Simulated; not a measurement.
Spin states of WO, started linear. Each multiplicity (1, 3, 5, 7) was relaxed separately from this start (or a copy with other small noise):

```xyz
2

W     -0.0243    -0.0005    -1.0371
O      0.0243     0.0005     1.0371
```

Charge 0. Energies are electronic, without zero-point terms. Only these multiplicities were tried. The multiplicity alone is fixed; the spatial state is the one that the search reached.

Results with r2SCANh/def2-TZVP with def2 ECPs (unrestricted):

| state | ΔE (kcal/mol) | <S²> | point group | bonding | Hessian |
|---|---|---|---|---|---|
| broken-symmetry M_S = 0 state | 3.4 | 1.00 | C∞v | same bonds | minimum |
| triplet | 0.0 | 2.16 | C∞v | same bonds | minimum |
| quintet | 5.1 | 6.04 | C∞v | same bonds | minimum |
| septet | 67.7 | 12.01 | C∞v | same bonds | minimum |

- broken-symmetry M_S = 0 state: Bond lengths (Å): W1–O2 1.650.
- triplet: Distances (Å): W1–O2 1.656.
- quintet: Bond lengths (Å): W1–O2 1.708.
- septet: Distances (Å): W1–O2 1.997.

Spin–orbit coupling is left out, which matters for heavy atoms.
broken-symmetry M_S = 0 state: With <S²> = 1.00, this M_S = 0 solution mixes singlet and triplet and is not a pure singlet.
triplet: <S²> is 2.16 against 2.00 for a pure state.
